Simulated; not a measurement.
Stretching the Te1–H2 bond in FHTe (SMILES F[TeH]) (multiplicity 1 held, fragments rigid). Energies count from the point at 1.668 Å.
Geometry at that point (charge 0, multiplicity 1):
```xyz
3

Te     0.18519    -0.06058     0.20051
H      1.31186    -0.30942    -1.00397
F     -1.21573     0.38440    -1.04697
```

| level | energy at R = 5.337 Å (kJ/mol) | cost |
|---|---|---|
| R-HF/def2-SVP | 682.8 | - |
| U-HF/def2-SVP | 199.2 | - |
| R-MP2/def2-SVP | 306.0 | - |
| U-MP2/def2-SVP | 261.9 | - |
| R-CCSD/def2-SVP | 317.7 | - |
| U-CCSD/def2-SVP | 273.5 | - |
| R-CCSD(T)/def2-SVP | 245.5 | - |
| U-CCSD(T)/def2-SVP | 274.6 | - |
| R-CCSDT(Q)/def2-SVP | 272.5 | - |
| CASSCF(2,2)/def2-SVP | 254.0 | - |
| SC-NEVPT2 on CASSCF(2,2)/def2-SVP | 264.1 | ×1 |
| FIC-NEVPT4(SD) on CASSCF(2,2)/def2-SVP | 272.8 | ×1 |
| FIC-MRCISD on CASSCF(2,2)/def2-SVP | 273.9 | - |
| FIC-MRCISD+Q on CASSCF(2,2)/def2-SVP | 275.4 | ×1 |

The rows run from 199.2 (U-HF/def2-SVP) to 682.8 kJ/mol (R-HF/def2-SVP). In def2-SVP the value moves R-HF 682.8, R-MP2 306.0, R-CCSD 317.7, R-CCSD(T) 245.5, a shift of -437.3 from R-HF to R-CCSD(T). At this length the bond is broken and one closed-shell determinant no longer describes it, so R-CCSD ends too high and R-CCSD(T) too low (FIC-MRCISD+Q gives 275.4 kJ/mol): both are failures of the restricted method, not the bond's true energy.

Restricted levels (R-, RO-) in cc, def2 and unpolarised 6-31G sets keep to the state of the molecule at rest. U- levels take the lowest unrestricted solution at each point, which mixes spins at long bonds. Active spaces are followed from a long bond inwards. Levels need not reach the same state.

Correlated levels freeze the cores. Filled d and f shells under p-block atoms count as core.

Doubts at one or more of the structures used: a restricted determinant that unrestricted orbitals would lower (R-HF/def2-SVP, R-MP2/def2-SVP, R-CCSD/def2-SVP, R-CCSD(T)/def2-SVP, R-CCSDT(Q)/def2-SVP); a spin-contaminated determinant (U-HF/def2-SVP, U-MP2/def2-SVP, U-CCSD/def2-SVP, U-CCSD(T)/def2-SVP); other coupled-cluster roots lie near (R-CCSD/def2-SVP, R-CCSD(T)/def2-SVP, R-CCSDT(Q)/def2-SVP).

Programs: an electronic-structure code (Gaussian orbitals). Values without a source in brackets are computed. In def2 rows elements past Kr take small-core potentials, without spin–orbit coupling.

Costs are rough ratios of core time to FIC-NEVPT4(SD) on CASSCF(2,2)/def2-SVP (about 1.2 s over the structures, on one shared machine); a dash marks a level with no comparable run of its own.

The program is an electronic-structure code.
